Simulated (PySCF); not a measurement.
# Removing the step error of a finite difference

System: H2FInO (SMILES [OH][InH][F]), singlet, at a GFN2-xTB geometry (such geometries of metal compounds can be far from the true shape) (core potentials on In). Level: PBE/def2-SVP, polarisability in PySCF. Sums are taken with unrounded values, so a last digit can differ.

Second differences of the energy in a field along z gave a polarisability along z of 29.539 bohr³ at step 0.005 and 29.673 bohr³ at step 0.02 (atomic units).

Extrapolate to zero step.

The leading error of a symmetric difference goes as h², so A(h) = A0 + c h². Then c = (29.673 - (29.539))/(0.02² - 0.005²) = 357 (atomic units) and A0 = 29.539 - c × 0.005² = 29.530 bohr³. The analytic value from the same program and level is 29.530 bohr³: the smaller step missed it by 0.009, the extrapolation by 0.000.
